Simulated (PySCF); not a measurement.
Atom-mapped SMILES (the numbers label the heavy atoms): `[CH3:1][n:2]1[cH:3][cH:4][cH:5][c:6]1[O:7][SiH3:8]`. Hydrogens are named by the atom that carries them.

PySCF 2.14 calculation with geometry from GFN2-xTB and shielding tensors at PBE0/pcSseg-1 (GIAO); no solvent, one averaged value for each set of equivalent atoms, single conformer, no relativistic terms.

δ = σ(ref) − σ, references computed at the same level: TMS for $^{13}$C (σ = 186.93 ppm), $^{1}$H (σ = 31.72 ppm), $^{29}$Si (σ = 349.16 ppm); $^{15}$N (σ = 267.73 ppm) against NH3; $^{17}$O (σ = 336.08 ppm) against H2O.

```tsv
atoms	nucleus	count	δ (ppm)
H(C4)	$^{1}$H	1	6.16
H(C5)	$^{1}$H	1	5.40
N2	$^{15}$N	1	161.9
Si8	$^{29}$Si	1	?
H(C1)	$^{1}$H	3	3.57
H(Si8)	$^{1}$H	3	5.12
C1	$^{13}$C	1	?
C4	$^{13}$C	1	?
C6	$^{13}$C	1	147.4
C5	$^{13}$C	1	89.4
C3	$^{13}$C	1	115.7
O7	$^{17}$O	1	69.2
H(C3)	$^{1}$H	1	?
```

Estimate the values marked ?.

Answers


- C4: 110.5 ppm, aromatic CH
- C1: 32.0 ppm, methyl carbon bonded to N; pulled downfield by the heteroatom
- H(C3): 6.18 ppm, hydrogen on an aromatic CH next to a ring nitrogen; ortho or para to a lone-pair donor, hence upfield of benzene
- Si8: -39.4 ppm, silicon bonded to O, 3 H

Shifts are as computed. Against solution values, carbons near 30 ppm lie about +3 ppm off and those near 130 ppm about +5 ppm. Of 1309 compounds with measured shifts, 239 miss one by over three times the rms of a fit or turn the order of signals round; such compounds aren't used in these exercises. Experimental scales use liquid or dissolved standards, which lie at an offset from isolated NH3 (liquid NH3: subtract about 20 ppm) and H2O (liquid H2O: subtract about 36 ppm). Unscaled 15N shifts of sp2 nitrogen come out 20 to 40 ppm too high even then.

The PBE0/pcSseg-1 NMR shielding run behind this (17 atoms in its input) took 53 s of wall time on one thread of Arm Neoverse N1, with a peak memory of 0.84 GiB. The host was shared with other jobs, which can slow a run.
